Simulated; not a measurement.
Values are calculated unless marked as measured or tabulated.
Minus the highest occupied eigenvalue as an estimate of the ionisation energy, Am to Am19+. The LB94 potential has the -1/r tail that LDA and GGA lack but no energy functional. Level of theory: Dirac Kohn-Sham, LB94 model potential, spin-unpolarised, spherical densities, finite nucleus; open shells fill j = l - 1/2 first; Fermi nuclear charge, rms radius 5.9048 fm (a radial shooting solver on a logarithmic mesh with Libxc functionals).

| species | configuration | HOMO | -e(HOMO) (eV) | <r> (bohr) | IE, NIST (eV) | kind |
|---|---|---|---|---|---|---|
| Am | [Rn] 5f7 7s2 | 5f7/2 | 6.525 | 1.36 | 5.974 | exp. |
| Am+ | [Rn] 5f7 7s1 | 7s1/2 | 13.339 | 3.48 | 11.7 | semi-emp. |
| Am2+ | [Rn] 5f7 | 5f7/2 | 22.070 | 1.34 | 21.7 | semi-emp. |
| Am3+ | [Rn] 5f6 | 5f5/2 | 37.358 | 1.22 | 36.8 | semi-emp. |
| Am4+ | [Rn] 5f5 | 5f5/2 | 53.005 | 1.17 | 50 | theory |
| Am5+ | [Rn] 5f4 | 5f5/2 | 69.884 | 1.12 | 68 | theory |
| Am6+ | [Rn] 5f3 | 5f5/2 | 87.853 | 1.08 | 95 | theory |
| Am7+ | [Hg] 5f3 6p5 | 5f5/2 | 103.58 | 1.07 | 110 | theory |
| Am8+ | [Hg] 5f3 6p4 | 5f5/2 | 119.85 | 1.06 | 125 | theory |
| Am9+ | [Hg] 5f3 6p3 | 5f5/2 | 136.65 | 1.04 | 141 | theory |
| Am10+ | [Hg] 5f3 6p2 | 5f5/2 | 153.99 | 1.03 | 163 | theory |
| Am11+ | [Hg] 5f2 6p2 | 5f5/2 | 175.34 | 1.00 | 184 | theory |
| Am12+ | [Hg] 5f1 6p2 | 5f5/2 | 197.46 | 0.980 | 206 | theory |
| Am13+ | [Hg] 6p2 | 6p1/2 | 230.59 | 1.27 | 225 | theory |
| Am14+ | [Hg] 6p1 | 6p1/2 | 249.24 | 1.25 | 242 | theory |
| Am15+ | [Hg] | 6s1/2 | 294.72 | 1.17 | 284 | theory |
| Am16+ | [Xe] 4f14 5d10 6s1 | 6s1/2 | 315.09 | 1.16 | 305 | theory |
| Am17+ | [Xe] 4f14 5d10 | 5d5/2 | 425.54 | 0.787 | 424 | theory |
| Am18+ | [Xe] 4f14 5d9 | 5d5/2 | 454.32 | 0.778 | 451 | theory |
| Am19+ | [Xe] 4f14 5d8 | 5d5/2 | 483.57 | 0.770 | 481 | theory |

Reference values: NIST Atomic Spectra Database (exp. = measured, semi-emp. = semi-empirical, theory = theoretical value adopted there). Spin polarisation and multiplet splitting are left out.

Beside tabulated values, note that spin-unpolarised runs miss the spin-polarisation part of the exchange energy of open shells.

Time and hardware: 20 timed runs behind this needed 0.11 to 2.4 s of wall time each (median 0.15 s), on one thread (processor not recorded).
